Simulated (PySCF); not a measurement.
Ionisation of `C[Si](C)(C)C#P` (C4H9PSi)

System: `C[Si](C)(C)C#P` (C4H9PSi). Non-hydrogen atoms are numbered in `[CH3:1][Si:2]([CH3:3])([CH3:4])[C:5]#[P:6]`.

Computed at ωB97X-D3(BJ)/ma-def2-TZVP // PBE0-D3(BJ)/def2-SVP with PySCF (density fitting, grid level 2). The prefix ma- adds one diffuse s and one diffuse p function on all atoms but H. Zero-point and thermal terms (298.15 K, 1 bar) come from unscaled PBE0-D3(BJ)/def2-SVP harmonic frequencies, with soft modes damped to free rotors in the entropy.

Frontier levels of the parent: HOMO -9.96 eV, LUMO 0.48 eV.

Oxidation to the radical cation:
```
Vertical ionisation energy (electronic)              : 9.78 eV
Adiabatic ionisation energy (with zero-point energy) : 9.49 eV
Adiabatic, electronic part                           : 9.55 eV
Vertical gap at the product's structure              : 8.70 eV
Inner reorganisation energy (four-point)             : 1077 meV
Relaxation of product / of parent                    : 230 / 847 meV
⟨S²⟩ of the product                                  : 0.782
Largest spin populations                             : C1 0.47, P6 0.42
Largest changes of atomic charge                     : P6 0.35, C1 0.21
Distances that move most (Å)                         : C1–Si2 1.879 → 2.044; Si2–C5 1.858 → 1.818; Si2–C4 1.879 → 1.850; Si2–C3 1.879 → 1.850
Potential in DMF                                     : 7.35 V absolute, 2.81 V against Fc+/Fc computed at 4.54 V (solvation -9 → -209 kJ/mol)
```

Solvents are IEF-PCM continua (electrostatics only, gas-phase structures); absolute potentials refer to an electron at rest in vacuum. Fc+/Fc in DMF, 4.54 V, is ωB97X-D3(BJ)/ma-def2-TZVP on PBE0-D3(BJ)/def2-SVP structures with GFN2-xTB thermal terms. Benchmark calculations put it near 5.0 V in acetonitrile and DMSO, so it is about 0.5 V low, and the value against it can read up to that much too high.

Measured values (NIST Chemistry WebBook, evaluated or the median of agreeing entries): vertical ionisation energy 9.90 eV (computed 9.78, difference -0.12); adiabatic ionisation energy 9.60 eV (computed 9.49, difference -0.11).

Known limits: the split of the reorganisation energy is sensitive to the structures, which come from another level (PBE0-D3(BJ)/def2-SVP); C1 and C3 are equivalent in the parent, but the relaxed radical cation is symmetry-broken (C3v to Cs), as a Jahn-Teller-type distortion or an artefact of the method; its spin populations, distances and adiabatic value belong to that structure.

Structures, frequencies and single points took 27 min of wall time on 1 thread of Arm Neoverse V2 (shared host), launched as `OMP_NUM_THREADS=1 python redox_run.py task.json out`.
